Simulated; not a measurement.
The numbers below are computed, except where a source is named.
The astatine ion At2+ inside a hard spherical wall (all orbitals vanish at R), configuration held at [Hg] 6p3 and not refilled when levels cross. Level of theory: scalar-relativistic Kohn-Sham, PBE, spin-unpolarised, spherical densities, finite nucleus; Fermi nuclear charge, rms radius 5.5391 fm (a radial shooting solver on a logarithmic mesh with Libxc functionals). Eigenvalues in eV, with the zero of energy where the potential of the charges vanishes at infinity; a dash marks a level that is unbound or too diffuse for the functional's potential to be trusted. A positive occupied level is held by the wall or, in an anion where self-interaction has pushed it up, behind a barrier. The pressure on the wall is -dE/dV.

R (bohr)  E (hartree)  kinetic (hartree)    e(5p)    e(5d)    e(6s)    e(6p)  e(7s, empty)  e(6d, empty)  pressure (GPa)
free      -22858.8643          26096.249  -135.98  -58.663  -37.212  -23.077       -11.176       -10.110               0
8         -22858.8643          26096.250  -135.98  -58.660  -37.209  -23.073       -10.944       -10.005         0.00516
7         -22858.8638          26096.256  -135.96  -58.638  -37.192  -23.054       -10.446        -9.777          0.0569
6         -22858.8598          26096.299  -135.83  -58.517  -37.094  -22.940        -8.979        -9.096           0.595
3         -22857.2612          26104.793  -125.13  -48.500  -25.982   -6.603        54.497        22.717             853
2.5       -22854.1956          26118.552  -114.55  -38.387   -9.969   15.753        117.90        56.551            3920
1.5       -22795.8671          26330.957  -23.166   67.073   216.15   287.49        687.14        379.38          201000

Time and hardware: 7 timed runs behind this needed 0.2 to 0.22 s of wall time each (median 0.21 s), on one thread (processor not recorded).
